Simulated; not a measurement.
Task: Valence configurations of neutral dubnium (all share [Rn]). Calculated with a radial shooting solver on a logarithmic mesh with Libxc functionals: Dirac Kohn-Sham, BLYP, spin-unpolarised, spherical densities, finite nucleus; open shells fill j = l - 1/2 first; Fermi nuclear charge, rms radius 5.96 fm (estimated from 0.836 A^(1/3) + 0.57 fm). Order these by energy: 5f14 6d4 7s1; 5f14 6d3 7s1 7p1; 5f12.5 6d4 7s2 7p0.5; 5f14 6d3 7s1.5 7p0.5; 5f14 6d3 7s2; 5f13.5 6d3 7s2 7p0.5; 5f13.5 6d3.5 7s2; 5f12.5 6d4 7s1.5 7p1; 5f14 6d2.5 7s2 7p0.5; 5f12 6d3 7s2 7p2.

Result: From the lowest, in eV above it: 5f14 6d3 7s2 0.000; 5f14 6d2.5 7s2 7p0.5 0.703; 5f14 6d3 7s1.5 7p0.5 2.065; 5f14 6d4 7s1 3.027; 5f14 6d3 7s1 7p1 4.180; 5f13.5 6d3.5 7s2 9.187; 5f13.5 6d3 7s2 7p0.5 10.100; 5f12.5 6d4 7s2 7p0.5 31.921; 5f12.5 6d4 7s1.5 7p1 34.249; 5f12 6d3 7s2 7p2 50.789. NIST lists [Rn] 5f14 6d3 7s2 as the ground configuration; this level of theory agrees among the configurations tried. The energies are those of spherical spin-averaged densities, not of single terms.

Cost: 10 timed runs behind this took 0.23 to 0.24 s of wall time each (median 0.24 s), on one thread (processor not recorded).
